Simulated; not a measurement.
Problem. The mean radii <r> (bohr) of the occupied orbitals of an atom or ion are listed with their occupations. Method: Dirac Kohn-Sham, LDA (Slater exchange, Perdew-Zunger correlation), spin-unpolarised, spherical densities, finite nucleus; Fermi nuclear charge, rms radius of each element as measured or else 0.836 A^(1/3) + 0.57 fm; computed with a radial shooting solver on a logarithmic mesh with Libxc functionals.

orbital  occ.      <r>
1s1/2       2  0.01125
2s1/2       2  0.04628
2p1/2       2  0.03663
2p3/2       4  0.04864
3s1/2       2   0.1215
3p1/2       2   0.1130
3p3/2       4   0.1345
3d3/2       4   0.1151
3d5/2       6   0.1211
4s1/2       2   0.2614
4p1/2       2   0.2576
4p3/2       4   0.2979
4d3/2       4   0.2905
4d5/2       6   0.3018
4f5/2       6   0.2827
4f7/2       8   0.2880
5s1/2       2   0.5257
5p1/2       2   0.5385
5p3/2       4   0.6223
5d3/2       4   0.6730
5d5/2       6   0.7008
6s1/2       2    1.140
6p1/2       2    1.247
6p3/2       4    1.492
5f5/2       6   0.9198
5f7/2       8   0.9469

Name the element and its charge. Open shells, if any, fill j = l - 1/2 first.

Solution. Z = 104, rutherfordium, charge +4: Rf4+ in [Rn] 5f14. The 1s radius gives Z: for a bare nucleus <r> = (2 gamma + 1)/(2Z) with gamma = sqrt(1 - (Z/c)^2), 0.01107 bohr for Z = 104, and screening makes it slightly larger (0.01125 here). The occupations add up to 100, and the charge is Z minus that.

Cost: the calculation behind this took 0.34 s on one thread (processor not recorded).
